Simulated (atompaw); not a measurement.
## Plane-wave convergence, PAW (atompaw) potential for sulfur

- Element: sulfur
- Generator: atompaw 4.2.0.5
- Type: PAW
- Functional: PBEsol
- Relativity: non-relativistic
- Frozen core: [Ne]
- Valence charge: 6
- Reference configuration: 3s2 3p2 (charge +2)
- Partial waves: 3s (bound): rc 1.35 bohr; 3s channel at -2.1 Ry: rc 1.85 bohr; 3p (bound): rc 1.85 bohr; 3p channel at 3.35 Ry: rc 1.85 bohr; 3d channel at 0.35 Ry: rc 1.85 bohr
- Local potential: troulliermartins scheme with l = 3 at -0.5 Ry, radius 1.60 bohr
- Core correction: smooth core density matched at 1.15 bohr
- Augmentation charge: besselshape compensation charge, radius 1.60 bohr; PAW radius 1.85 bohr; waves and projectors: custom rrkj vanderbiltortho

The pseudo-atom Hamiltonian at the reference potential is diagonalised in spherical Bessel functions j_l(qr) that vanish at 20 bohr, with q² up to the cutoff. All-electron valence levels (Ry): 3s -2.8797, 3p -2.0539.

How do the lowest levels (Ry) of each channel move with the cutoff, and are there ghosts?

```tsv
cutoff (Ry)	s #1	s #2	p #1	d #1	d #2	f #1	Σ f·Δε (mRy)
8	-2.8710	-0.8422	-1.9865	-0.8257	-0.3519	-0.2838	152.3
10	-2.8711	-0.8430	-2.0196	-0.8559	-0.3617	-0.2840	85.8
15	-2.8736	-0.8442	-2.0492	-0.8963	-0.3749	-0.2843	21.6
18	-2.8770	-0.8458	-2.0522	-0.9132	-0.3800	-0.2843	8.9
25	-2.8791	-0.8474	-2.0538	-0.9242	-0.3829	-0.2843	1.3
30	-2.8792	-0.8476	-2.0539	-0.9274	-0.3836	-0.2843	1.1
40	-2.8795	-0.8477	-2.0539	-0.9291	-0.3838	-0.2843	0.5
45	-2.8796	-0.8477	-2.0539	-0.9291	-0.3838	-0.2843	0.3
400	-2.8797	-0.8478	-2.0539	-0.9292	-0.3838	-0.2843	0.0
```

Result: no extra level below or beside the all-electron valence levels (s, p, d, f tested); 10 mRy is reached at 18 Ry and 1 mRy at 35 Ry.

Run time: the atompaw run behind this needed 0.39 s of wall time on one thread (processor not recorded).
